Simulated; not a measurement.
Stepwise reaction of `[CH3][Y]([CH3])[CH3]` with hydrogen fluoride, as a gas-phase model of exchange steps in deposition or etching. ΔE in kJ/mol.

Computed with an electronic-structure code on PBE0-D4/def2-TZVP structures; ΔE is electronic, products minus reactants. CCSD(T)/CBS is the MP2 limit (def2-TZVPP, def2-QZVPP) plus CCSD(T) − MP2 in def2-TZVPP, frozen cores. This one scheme is used for every species. Functionals use def2-TZVPP. B3LYP here is the variant with VWN-RPA as its local correlation; programs differ in this. def2 core potentials past Kr. For Y outer-core shells are correlated without core-valence functions, which leaves a few kJ/mol of doubt a bond.

```
step                                               reaction  PBE-D4  B3LYP-D4  ωB97M-V  CCSD(T)/CBS
   2  `[CH3][Y]([CH3])[F]` + H–F → `[CH3][Y]([F])[F]` + CH₄  -259.4    -268.8   -264.4       -258.3
   3      `[CH3][Y]([F])[F]` + H–F → `[F][Y]([F])[F]` + CH₄  -255.6    -264.6   -259.2       -254.6
```

(1) Give the row of step 1, `[CH3][Y]([CH3])[CH3]` + H–F → `[CH3][Y]([CH3])[F]` + CH₄. (Estimate.)

(2) By hand: ΔE of the 3 steps together at CCSD(T)/CBS.

Answers

(1) The program gave:
| step | reaction | PBE-D4 | B3LYP-D4 | ωB97M-V | CCSD(T)/CBS |
| --- | --- | --- | --- | --- | --- |
| 1 | `[CH3][Y]([CH3])[CH3]` + H–F → `[CH3][Y]([CH3])[F]` + CH₄ | -262.8 | -271.1 | -267.8 | -260.7 |

(2) (-260.7) + (-258.3) + (-254.6) = -773.6 kJ/mol, or -257.9 kJ/mol a step.

In ΔE each step is higher than the one before. All are downhill at CCSD(T)/CBS. PBE-D4 differs from CCSD(T)/CBS by -2.1 to -1.0 kJ/mol a step. Isolated molecules leave out the surface, adducts and barriers. Largest T1 diagnostic: 0.015.

Wall times of runs on species here (2 to 13 atoms): PBE-D4/def2-TZVPP single point (6 runs), 0.2 to 2.6 s each on 2 to 4 threads; CCSD(T)/def2-QZVPP single point (2 runs), 0.75 to 4.8 s each on 2 threads; MP2/def2-QZVPP single point (4 runs), 4.7 to 14 s each on 2 to 4 threads; CCSD(T)/def2-TZVPP single point (6 runs), 0.25 to 90 s each on 2 to 4 threads. They ran on Intel Xeon 6975P-C or Intel Xeon Platinum 8259CL (where recorded). Some hosts were shared with other jobs. The program was a development build.
